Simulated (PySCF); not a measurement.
This PySCF input asks for the NMR shieldings of `CP(CP)CC#N`, C₄H₉NP₂; the geometry comes from PBE0-D3(BJ)/def2-SVP.

```python
import basis_set_exchange as bse
import numpy as np
from pyscf import gto, dft
from pyscf.prop import nmr

atoms = """
C    -0.339276    1.551457    1.194213
P    -0.485283   -0.234585    0.753727
C     1.030845   -0.440377   -0.298099
P     2.579188   -0.425813    0.750008
C    -1.745123   -0.047847   -0.631895
C    -1.909696   -1.277617   -1.381333
N    -2.001527   -2.268252   -1.973824
H    -0.187872    2.199912    0.315977
H     0.515880    1.676166    1.875501
H    -1.245621    1.872029    1.729581
H     1.110380    0.385860   -1.026552
H     0.926635   -1.382956   -0.857881
H     2.422794   -1.729019    1.312630
H     3.478716   -0.871086   -0.266926
H    -2.709061    0.231376   -0.176121
H    -1.450360    0.762320   -1.320713
"""
names = dict.fromkeys(["C", "P", "N", "H"], "pcSseg-1")
basis = {el: gto.basis.parse(bse.get_basis(n, elements=[el], fmt="nwchem")) for el, n in names.items()}
mol = gto.M(atom=atoms, basis=basis, charge=0, verbose=0)
mf = dft.RKS(mol, xc="PBE0")
mf.grids.level = 2
mf.grids.alignment = dft.numint.BLKSIZE   # the property module wants whole blocks of grid points
mf.conv_tol = 1e-9
mf.kernel()

calc = nmr.RKS(mf)   # GIAO
C = mf.mo_coeff
Co = C[:, mf.mo_occ > 0]
resp = mf.gen_response(singlet=True, hermi=2)
def vind(x):   # induced exchange potential for any number of trial vectors
    d = np.einsum("pi,xij,qj->xpq", C, 2 * x.reshape(-1, C.shape[1], Co.shape[1]), Co, optimize=True)
    return np.einsum("xpq,pi,qj->xij", resp(d - d.transpose(0, 2, 1)), C, Co, optimize=True).ravel()
mo1, _ = nmr.rhf.solve_mo1(calc, with_cphf=vind)
sigma = calc.kernel(mo1)
for i, s in enumerate(sigma):   # ppm
    w = np.linalg.eigvalsh((s + s.T) / 2)
    print("%2d %-2s iso %8.1f  s11 %8.1f  s22 %8.1f  s33 %8.1f" % (i, mol.atom_pure_symbol(i), w.mean(), *w))
```

Q: Give the expected output.

A: 
```
 0 C  iso    168.7  s11    154.4  s22    164.3  s33    187.3
 1 P  iso    359.5  s11    321.6  s22    353.9  s33    403.0
 2 C  iso    166.2  s11    151.6  s22    159.2  s33    187.8
 3 P  iso    489.7  s11    428.4  s22    483.3  s33    557.4
 4 C  iso    162.5  s11    147.2  s22    161.0  s33    179.3
 5 C  iso     63.0  s11    -54.4  s22    -48.8  s33    292.3
 6 N  iso    -41.5  s11   -214.3  s22   -209.5  s33    299.4
 7 H  iso     30.7  s11     27.1  s22     28.4  s33     36.7
 8 H  iso     29.6  s11     24.3  s22     28.3  s33     36.2
 9 H  iso     30.2  s11     25.7  s22     27.1  s33     37.6
10 H  iso     30.6  s11     25.9  s22     30.2  s33     35.8
11 H  iso     28.6  s11     21.6  s22     29.5  s33     34.8
12 H  iso     28.1  s11     23.1  s22     26.5  s33     34.8
13 H  iso     27.8  s11     22.7  s22     25.5  s33     35.2
14 H  iso     29.1  s11     23.7  s22     28.1  s33     35.6
15 H  iso     29.6  s11     25.4  s22     29.3  s33     34.0
```

These numbers come from an equivalent density-fitted implementation of the same equations, which agrees with the script to about 0.01 ppm for H and up to a few tenths of a ppm for heavy atoms, so last digits may differ.

Size and cost of the density-fitted run: 178 basis functions, 23 s wall time on 1 thread of an Arm Neoverse V1, shared host; peak memory 0.9 GiB.
